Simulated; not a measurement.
Results of a calculation; reference values are marked as such.
Species: Rg0.9+. Configuration: [Rn] 5f14 6d(up 5, down 4.1) 7s1 (fractional occupations, a model configuration). Code: a radial shooting solver on a logarithmic mesh with Libxc functionals. Model: scalar-relativistic Kohn-Sham, r2SCAN, spin-polarised, spherical densities, finite nucleus; open shells are filled with parallel spins first (spin-orbit coupling, left out, can overturn this in heavy ions); meta-GGA in the generalised Kohn-Sham scheme; Fermi nuclear charge, rms radius 6.05 fm (estimated from 0.836 A^(1/3) + 0.57 fm).

Radial electron density D(r) = 4 pi r^2 rho(r):

| r (bohr) | D(r) (e/bohr) | spin D(r) |
|---|---|---|
| 0.0008353 | 53.89 | 0.00238 |
| 0.0009802 | 63.23 | 0.00275 |
| 0.001141 | 73.14 | 0.00313 |
| 0.001339 | 84.63 | 0.00354 |
| 0.001559 | 96.43 | 0.00394 |
| 0.001815 | 108.9 | 0.00431 |
| 0.00213 | 122.4 | 0.00465 |
| 0.002479 | 135.2 | 0.00489 |
| 0.002886 | 147.3 | 0.00500 |
| 0.003387 | 158.6 | 0.00492 |
| 0.003943 | 167.1 | 0.00463 |
| 0.004591 | 172.7 | 0.00409 |
| 0.005387 | 174.8 | 0.00325 |
| 0.006272 | 172.9 | 0.00223 |
| 0.00736 | 167.2 | 0.00107 |
| 0.008568 | 159.6 | 0.0000684 |
| 0.009974 | 151.8 | -0.000553 |
| 0.01171 | 146.6 | -0.000464 |
| 0.01363 | 147.4 | 0.000599 |
| 0.01586 | 156.1 | 0.00271 |
| 0.01862 | 174.0 | 0.00585 |
| 0.02167 | 196.2 | 0.00911 |
| 0.02523 | 217.6 | 0.0119 |
| 0.02961 | 231.0 | 0.0137 |
| 0.03447 | 229.6 | 0.0147 |
| 0.04045 | 213.9 | 0.0171 |
| 0.04709 | 194.3 | 0.0228 |
| 0.05482 | 183.3 | 0.0328 |
| 0.06433 | 190.9 | 0.0437 |
| 0.07489 | 212.3 | 0.0460 |
| 0.08718 | 229.7 | 0.0332 |
| 0.1023 | 224.2 | 0.00881 |
| 0.1191 | 195.4 | -0.00439 |
| 0.1398 | 163.8 | 0.0141 |
| 0.1627 | 156.8 | 0.0553 |
| 0.1894 | 171.0 | 0.0803 |
| 0.2223 | 179.2 | 0.0589 |
| 0.2588 | 157.5 | 0.0205 |
| 0.3013 | 115.6 | 0.0233 |
| 0.3535 | 80.59 | 0.0814 |
| 0.4116 | 71.22 | 0.129 |
| 0.4792 | 74.11 | 0.121 |
| 0.5623 | 71.09 | 0.0900 |
| 0.6546 | 58.37 | 0.0951 |
| 0.7682 | 42.66 | 0.137 |
| 0.8943 | 31.50 | 0.194 |
| 1.041 | 24.17 | 0.300 |
| 1.222 | 18.41 | 0.515 |
| 1.422 | 13.67 | 0.790 |
| 1.656 | 9.625 | 1.02 |
| 1.943 | 6.267 | 1.07 |
| 2.262 | 3.901 | 0.917 |
| 2.633 | 2.220 | 0.649 |
| 3.09 | 1.072 | 0.363 |
| 3.598 | 0.4558 | 0.167 |
| 4.222 | 0.1503 | 0.0575 |
| 4.915 | 0.04152 | 0.0159 |
| 5.722 | 0.008846 | 0.00330 |
| 6.714 | 0.001263 | 0.000438 |
| 7.817 | 0.0001406 | 0.0000431 |

D(r) has 5 maxima, at r = 0.00539, 0.0316, 0.0915, 0.215, 0.499 bohr, and minima at 0.0124, 0.0561, 0.156, 0.412 bohr, inside which lie 1.77, 10.54, 30.23, 62.73 electrons.

Cost: the calculation behind this took 0.35 s of wall time on one thread (processor not recorded).
